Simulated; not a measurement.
One change: `[NH2][W](=[O])([OH])=[S]` becomes `[CH3][W]([NH2])(=[O])=[S]`.

PBE0-D4/def2-TZVP geometries, multiplicity 1. Each molecule was computed in one conformer, which needn't be the lowest.

Elements past krypton have def2 core potentials.

```
                                      property  `[NH2][W](=[O])([OH])=[S]`
         LUMO energy (ωB97M-V/def2-TZVPP) / eV                        0.01
         HOMO energy (ωB97M-V/def2-TZVPP) / eV                       -9.50
           HOMO–LUMO gap (PBE/def2-TZVPP) / eV                        3.37
           LUMO energy (B3LYP/def2-TZVPP) / eV                       -2.24
             HOMO energy (PBE/def2-TZVPP) / eV                       -6.15
size of the dipole moment (PBE/def2-TZVPP) / D                        3.95
```

(1) What does the change do to each property? (Best estimate.)

## Answers

(1) Computed: 
| property | `[CH3][W]([NH2])(=[O])=[S]` | shift |
| --- | --- | --- |
| LUMO energy (ωB97M-V/def2-TZVPP) / eV | -0.04 | -0.05 |
| HOMO energy (ωB97M-V/def2-TZVPP) / eV | -9.52 | -0.02 |
| HOMO–LUMO gap (PBE/def2-TZVPP) / eV | 3.34 | -0.03 |
| LUMO energy (B3LYP/def2-TZVPP) / eV | -2.27 | -0.03 |
| HOMO energy (PBE/def2-TZVPP) / eV | -6.17 | -0.02 |
| size of the dipole moment (PBE/def2-TZVPP) / D | 4.14 | 0.19 |

The zero-point energy changes by 59.8 kJ/mol with +6 modes. Dipoles are sizes alone; their direction can turn.

B3LYP here is the variant with VWN-RPA as its local correlation; programs differ in this.

Positive LUMOs are unbound, so they and the gaps depend on the basis.

Wall times of runs on species here (8 to 10 atoms): PBE0-D4/def2-TZVPP single point (2 runs), 3 to 3.2 s each; B97M-V/def2-TZVPP single point (2 runs), 9 to 9.5 s each; wB97M-V/def2-TZVPP single point (2 runs), 11 to 13 s each; PBE0-D4/def2-TZVP relaxation (2 runs), 25 to 90 s each; PBE0-D4/def2-TZVP vibrational analysis (2 runs), 1.7 to 2.4 min each. They ran on 4 threads of Arm Neoverse V2. The hosts were shared, and the program was a development build.
